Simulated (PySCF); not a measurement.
Excitation energies in several basis sets

Compound: C2H6B2F2.
Z-matrix (Å and degrees, PBE0-D3(BJ)/def2-SVP geometry), rows numbered from 1:
```
C 
B   1  1.5597
C   2  1.5691  1  122.24
B   3  1.5566  2  105.86  1   -87.28
F   4  1.3233  3  121.70  2    84.75
F   4  1.3209  3  122.35  2   -93.11
H   1  1.1094  2  104.87  3   -96.49
H   1  1.1003  2  113.90  3   148.60
H   1  1.1005  2  114.76  3    20.32
H   2  1.2140  1  119.54  3   179.63
H   3  1.1021  2  110.51  1    28.29
H   3  1.0993  2  111.99  1   153.99
```

TDDFT with PBE0 (PySCF), vertical singlets, core orbitals frozen in the response, spherical d and f functions. One conformer (not necessarily the lowest) at the PBE0-D3(BJ)/def2-SVP geometry, without solvent, vibrations or thermal averaging.

Q: Compare 6-31+G*, aug-cc-pVDZ, def2-TZVP and def2-TZVPD for this molecule.

A: 

```
      basis  functions  diffuse  S1 (eV)  S2 (eV)  S3 (eV)  S4 (eV)  S5 (eV)  LUMO (eV)  α (au)
    6-31+G*        120      yes     5.92     6.24     7.79     8.02     8.24      -1.32    49.1
aug-cc-pVDZ        192      yes     5.85     6.21     7.72     7.90     8.16      -1.37    53.4
  def2-TZVP        222       no     5.88     6.23     7.74     8.38     8.53      -1.34    51.1
 def2-TZVPD        282      yes     5.87     6.22     7.73     8.03     8.29      -1.36    53.4
```

States are compared by their number. Against the largest diffuse basis here (def2-TZVPD, itself not a converged limit), sets without diffuse functions differ by up to 0.01 eV in S1 and 0.24 eV in S5; the smaller diffuse sets differ by up to 0.05 and 0.12 eV. State by state, the largest deviation of a set without diffuse functions is S1 0.01, S2 0.01, S3 0.01, S4 0.35, S5 0.24 eV. The same number needn't mean the same state in each row. Against def2-TZVPD the polarisability deviates by -8% in 6-31+G*, 0% in aug-cc-pVDZ, -4% in def2-TZVP. A single + in a Pople set puts diffuse functions on heavy atoms only.

Wall time of the runs with 12 atoms in the input: TDDFT PBE0/6-31+G*, 22 s; TDDFT PBE0/aug-cc-pVDZ, 31 s; TDDFT PBE0/def2-TZVP, 35 s; TDDFT PBE0/def2-TZVPD, 56 s. They ran on one thread of Arm Neoverse V1. This isn't a like-for-like benchmark. The hosts were shared, so the times are rough.
